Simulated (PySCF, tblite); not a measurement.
Compound: C6H6FNO2.
Geometry (GFN2-xTB, Å), atoms numbered from 1 in this order:
```xyz
16
C6H6FNO2 angstrom
C     -3.2233   -0.4545   -0.2751
C     -1.8073   -0.2426   -0.6590
C     -0.8212    0.0646    0.1833
F     -1.0422    0.2123    1.5066
C      0.5763    0.2669   -0.2487
O      0.9429    0.2152   -1.3957
O      1.3815    0.5338    0.7890
C      2.7579    0.7345    0.4915
C      3.4787   -0.5240    0.4514
N      4.0264   -1.5249    0.4221
H     -3.8515    0.2856   -0.7704
H     -3.3553   -0.3741    0.8004
H     -3.5539   -1.4368   -0.6092
H     -1.5383   -0.3395   -1.7007
H      3.1593    1.3646    1.2907
H      2.8623    1.2278   -0.4852
```

Level of theory: PBE0/def2-SVPD in PySCF (dipole) on a GFN2-xTB geometry, gas phase.

Masses are those of the commonest isotopes; rigid-rotor values at the optimised geometry. The values belong to one conformer with, in the numbering `[CH3:1]/[CH:2]=[C:3](\[F:4])[C:5](=[O:6])[O:7][CH2:8][C:9]#[N:10]`, C2–C3–C5–O6 2°, C3–C5–O7–C8 179°, C5–O7–C8–C9 -86°.

**Question.** What are A, B and C (MHz)?

**Answer.** Ia = 156.01, Ib = 780.29, Ic = 826.22 u·Å²; 505379 MHz·u·Å²/I gives A = 3239, B = 647.7, C = 611.7 MHz.

**Question.** Classify the top.

**Answer.** A near-prolate asymmetric top: κ = (2 × 647.7 − 3239 − 611.7)/(3239 − 611.7) = -0.97.

**Question.** Is it planar, by Δ = Ic − Ia − Ib?

**Answer.** Not planar: Δ = Ic − Ia − Ib = -110.08 u·Å². For a rigid frame Δ = −2 Σ m c², so Σ m c² = 55.04 u·Å² lies off the ab plane: 6.71 from hydrogen and 48.34 from heavier atoms. The atom farthest from that plane is 1.50 Å away.

**Question.** Which lines would a microwave search look for?

**Answer.** The dipole components are |μa| = 3.02 D, |μb| = 0.67 D, |μc| = 2.50 D. The squared components, which scale the intensities, stand as 1.00 : 0.05 : 0.68 (a : b : c). Some of the stronger lines:

```
type  branch         J(Ka,Kc)    MHz  lower level (cm⁻¹)
   a       Q  4(1,3) ← 4(1,4)    360               0.501
   a       R  3(2,1) ← 2(2,0)   3780               0.474
   a       R  4(1,3) ← 3(1,2)   5109               0.343
   c       Q  5(2,4) ← 5(1,4)   7561               0.726
   c       Q  4(2,3) ← 4(1,3)   7650               0.513
   c       Q  3(2,2) ← 3(1,2)   7721               0.343
   c       Q  2(2,1) ← 2(1,1)   7775               0.215
   c       R  3(2,2) ← 2(1,2)  11661               0.211
   c       R  4(2,3) ← 3(1,3)  12974               0.335
   c       Q  4(3,2) ← 4(2,2)  13044               0.768
   c       R  4(3,1) ← 3(2,1)  18085               0.600
   c       Q  5(4,2) ← 5(3,2)  18267               1.414
   c       R  5(4,2) ← 4(3,2)  24565               1.204
   c       R  5(5,0) ← 4(4,0)  29784               1.813
```

**Question.** Estimate the classical rotational partition function at 10 K, 50 K and 298.15 K.

**Answer.** Point group C1, symmetry number σ = 1; q = (√π/σ)·√((kT/h)³/(ABC)), k/h = 20836.6 MHz/K: 4710 at 10 K, 52600 at 50 K, 766000 at 298.15 K.

Its GFN2-xTB frequencies are all real (lowest 21 cm⁻¹). Zero-point vibration and centrifugal distortion are left out. A rigid rotor knows nothing of internal rotation, which can split or shift real lines. Quadrupole hyperfine structure (14N) is left out.

Hardware: one thread of an Arm Neoverse V1, shared host. Cost: 78 s of wall time, 1.0 GiB resident at most. This is the PBE0/def2-SVPD job that gave the dipole, with the excitations it also computed.
